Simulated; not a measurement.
A set of 12 reactions (substitution), with CCSD(T)/CBS values in kJ/mol:

| reaction | ΔE |
| --- | --- |
| `CNC` + `OCBF` → `COCBF` + CH₃NH₂ | 20.6 |
| `FCC(F)I` + `O[SiH3]` → `FC(I)O[SiH3]` + `CF` | 29.7 |
| `CC(C)[O][Ge][O]C(C)C` + `[NH2][Zr]([F])([F])[F]` → `CC(C)[NH][Zr]([F])([F])[F]` + `CC(C)[O][Ge][OH]` | -10.5 |
| `CCCC` + `OB(O)Br` → `COB(O)Br` + `CCC` | 52.8 |
| `C#[C][GeH2][SiH3]` + `C[SiH2]BS` → `C#CSB[SiH2]C` + `[SiH3][GeH3]` | 93.4 |
| `C[CH2][Ge][CH2]C` + `CCO` → `CCOCC` + `C[CH2][GeH]` | 57.6 |
| `CC[C@@H](C)[C@H](C)CC` + `NBN` → `CCNBN` + `CCC(C)CC` | 31.8 |
| `COC(C)S` + `N[SiH3]` → `CC(S)N[SiH3]` + CH₃OH | 6.3 |
| `C[SiH](F)CCl` + `[SiH3][TeH]` → `[SiH3][Te]CCl` + `C[SiH2]F` | 45.3 |
| `[SiH3]C[SeH]` + `OB[SiH3]` → `[SiH3]BOC[SiH3]` + H₂Se | 63.1 |
| `BCCO` + `[SiH3]CS` → `BCSC[SiH3]` + CH₃OH | 12.0 |
| `C/N=C/Cl` + CH₃NH₂ → `C/N=C/NC` + HCl | -52.4 |

Isolated molecules relaxed with PBE0-D4/def2-TZVP; ΔE leaves out vibrations. CCSD(T)/CBS is the MP2 limit (def2-TZVPP, def2-QZVPP) plus CCSD(T) − MP2 in def2-TZVPP, frozen cores. This one scheme is used for every species. Double bonds are as drawn, so ΔE can hold a change between cis and trans. Functionals use def2-TZVPP. B3LYP here is the variant with VWN-RPA as its local correlation; programs differ in this. def2 core potentials past Kr. For Br, Ge, I, Se, Te, Zr outer-core shells are correlated without core-valence functions, which leaves a few kJ/mol of doubt a bond. Scalar relativity is left out up to krypton. Each species was taken in one conformer, which may not be the lowest.

(1) Give the mean, mean absolute and largest difference (level minus CCSD(T)/CBS, kJ/mol) for: PBE-D4, r2SCAN-D4, PBE0-D4, ωB97M-V, B2PLYP, PBE, r2SCAN, PBE0, B3LYP, HF/def2-TZVPP, SCS-MP2/def2-TZVPP, CCSD/def2-TZVPP, CCSD(T)/def2-TZVPP, SCS-MP2/def2-QZVPP. (An estimate is asked.)

The largest T1 diagnostic in the set is 0.017, for `[NH2][Zr]([F])([F])[F]` (customary mark 0.02).

CCSD(T)/CBS is a level of theory with its own doubt, and the functionals carry their triple-zeta basis error, so these figures describe this set and don't rank the functionals.

## Answers

(1) Computed: 
| level | mean | mean absolute | largest |
| --- | --- | --- | --- |
| PBE-D4 | -5.7 | 6.8 | -35.2 |
| r2SCAN-D4 | -3.4 | 6.6 | -23.4 |
| PBE0-D4 | -3.8 | 5.4 | -24.9 |
| ωB97M-V | -1.0 | 4.2 | 9.8 |
| B2PLYP | -1.2 | 4.7 | -10.2 |
| PBE | -4.7 | 7.2 | -28.5 |
| r2SCAN | -3.2 | 6.6 | -21.9 |
| PBE0 | -2.9 | 5.7 | -19.2 |
| B3LYP | -1.9 | 8.4 | -18.3 |
| HF/def2-TZVPP | 3.4 | 15.7 | 73.9 |
| SCS-MP2/def2-TZVPP | -0.6 | 1.5 | 3.6 |
| CCSD/def2-TZVPP | 1.3 | 4.1 | 18.6 |
| CCSD(T)/def2-TZVPP | -0.1 | 2.2 | 4.2 |
| SCS-MP2/def2-QZVPP | -0.5 | 1.5 | 4.8 |

Wall times of runs on species here (2 to 26 atoms): PBE-D4/def2-TZVPP single point (46 runs), 0.25 to 11 s each on 2 to 6 threads, plus one NVIDIA H100 GPU for 6 of the runs; B97M-V/def2-TZVPP single point (36 runs), 0.7 to 20 s each on 2 to 6 threads, plus one NVIDIA H100 GPU for 4 of the runs; MP2/def2-QZVPP single point (40 runs), 3.5 to 47 s each on 2 to 6 threads, plus one NVIDIA H100 GPU for 7 of the runs; PBE0-D4/def2-TZVP vibrational analysis (33 runs), 1.5 s to 4.9 min each on 2 to 4 threads, plus one NVIDIA H100 GPU for one of the runs. They ran on various AMD EPYC, Arm Neoverse and Intel Xeon processors (where recorded). Some hosts and some GPUs were shared, so the times are rough. The program was a development build.
